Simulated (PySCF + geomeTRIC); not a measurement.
Species: C2H4OS, SMILES `C1OCS1` (charge 0, multiplicity 1).

### Question
Give a relaxed geometry from r2SCAN-D4/def2-TZVP (PySCF + geomeTRIC).

### Answer
Several could match; the one computed here: the end point of this relaxation (other conformers can exist; outside a Z-matrix the atoms follow the SMILES, hydrogens last).
Cartesian coordinates (Å) in one orientation:
```xyz
8

C      1.074    -0.084    -0.104
O     -0.008    -0.841     0.435
C     -1.074     0.054     0.122
S      0.013     1.310    -0.669
H      1.573    -0.610    -0.924
H      1.796     0.203     0.666
H     -1.795    -0.395    -0.569
H     -1.579     0.419     1.022
```
